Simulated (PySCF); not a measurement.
Job file and geometry (Å, from GFN2-xTB) of an NMR shielding run on SMILES C=C[Si@@H](CC)[Si@@H](F)[GeH3], C4H13FGeSi2, PySCF, GIAO PBE0/pcSseg-1 NMR shielding, non-relativistic, gas phase; density fitting, a coarse starting grid and PySCF grid level 2 are the driver's defaults:

```
$ OMP_NUM_THREADS=1 python probes_run.py task.json out

{"job": {"kind": "nmr", "xc": "PBE0", "basis": "pcSseg-1"}, "charge": 0, "multiplicity": 1}
C     -1.514155    -3.062731     0.455952
C     -1.902018    -1.890216    -0.020446
Si    -0.731298    -0.493821    -0.517582
C     -1.489720     1.133404     0.139792
C     -0.649702     2.359288    -0.193495
Si     1.405175    -0.777428     0.355289
F      1.999815    -2.145021    -0.289630
Ge     2.986319     0.872263    -0.149455
H     -0.471822    -3.302064     0.593960
H     -2.211555    -3.841312     0.726564
H     -2.965500    -1.714323    -0.138161
H     -0.741920    -0.417583    -1.997651
H     -2.487092     1.265025    -0.282421
H     -1.622161     1.075277     1.222150
H      0.340777     2.288240     0.259360
H     -1.120939     3.269354     0.174540
H     -0.523048     2.455994    -1.269587
H      1.496950    -1.102932     1.782088
H      4.411380     0.441298    -0.333747
H      2.699471     1.646994    -1.404011
H      3.082123     1.957237     0.886018
```

Q: Write the output of this run.

A: 
```
coarse grid: 78400 points
cycle   1  E = -2914.9206257297  dE = -1.921e-01  |g| = 1.051e+00  |ddm| = 4.146e+00
cycle   2  E = -2914.8189524984  dE =  1.017e-01  |g| = 1.276e+00  |ddm| = 1.631e+00
cycle   3  E = -2915.0386344377  dE = -2.197e-01  |g| = 1.938e-01  |ddm| = 1.163e+00
cycle   4  E = -2915.0437209966  dE = -5.087e-03  |g| = 5.780e-02  |ddm| = 1.877e-01
cycle   5  E = -2915.0441723425  dE = -4.513e-04  |g| = 7.796e-03  |ddm| = 4.979e-02
cycle   6  E = -2915.0441852779  dE = -1.294e-05  |g| = 3.126e-03  |ddm| = 1.087e-02
cycle   7  E = -2915.0441875796  dE = -2.302e-06  |g| = 1.043e-03  |ddm| = 3.302e-03
final grid: 163168 points
cycle   8  E = -2915.0441473326  dE =  3.823e-07  |g| = 1.769e-03  |ddm| = 3.758e-03
cycle   9  E = -2915.0441456925  dE =  1.640e-06  |g| = 3.100e-03  |ddm| = 4.058e-03
cycle  10  E = -2915.0441481208  dE = -2.428e-06  |g| = 1.532e-04  |ddm| = 2.512e-03
cycle  11  E = -2915.0441481259  dE = -5.093e-09  |g| = 2.310e-05  |ddm| = 1.593e-04
cycle  12  E = -2915.0441481259  dE = -8.276e-11  |g| = 4.419e-06  |ddm| = 2.807e-05
converged SCF energy = -2915.0441481259

GIAO shielding tensors (ppm)
atom      isotropic    diamagn.    paramagn.     s11        s22        s33       span
  0 C       42.110     253.929    -211.820    -82.453     47.215    161.567    244.020
  1 C       44.768     263.059    -218.291    -73.191     37.729    169.767    242.958
  2 Si     387.137     883.327    -496.190    349.187    393.185    419.039     69.851
  3 C      178.597     255.264     -76.668    170.648    174.873    190.269     19.621
  4 C      172.552     249.123     -76.571    163.920    171.109    182.628     18.707
  5 Si     314.276     878.218    -563.942    201.280    290.292    451.255    249.975
  6 F      443.925     466.453     -22.528    368.148    461.704    501.922    133.773
  7 Ge    1704.786    2758.904   -1054.118   1653.858   1717.476   1743.025     89.167
  8 H       25.249      32.109      -6.860     22.294     23.591     29.862      7.568
  9 H       25.232      27.244      -2.011     22.309     24.429     28.959      6.650
 10 H       25.201      30.605      -5.404     22.906     24.337     28.360      5.453
 11 H       26.873      31.411      -4.537     24.378     25.451     30.790      6.412
 12 H       30.693      31.871      -1.178     25.332     29.091     37.657     12.325
 13 H       31.041      33.592      -2.551     27.160     29.351     36.611      9.452
 14 H       31.190      32.966      -1.776     24.957     30.211     38.403     13.446
 15 H       30.266      29.015       1.251     24.870     27.849     38.080     13.210
 16 H       30.626      31.342      -0.716     27.847     28.194     35.837      7.990
 17 H       25.198      29.881      -4.683     23.009     24.680     27.906      4.897
 18 H       28.212      28.966      -0.754     21.579     22.099     40.958     19.379
 19 H       28.474      30.550      -2.075     21.567     24.470     39.386     17.818
 20 H       28.635      29.979      -1.345     22.170     23.555     40.179     18.009
```

Relativistic effects, spin–orbit coupling among them, are left out; they matter for Ge and for the light atoms bonded to it.

Size and cost of the density-fitted run: 239 basis functions, 2.3 min wall time on 1 thread of an Arm Neoverse N1, shared host; peak memory 1.2 GiB.
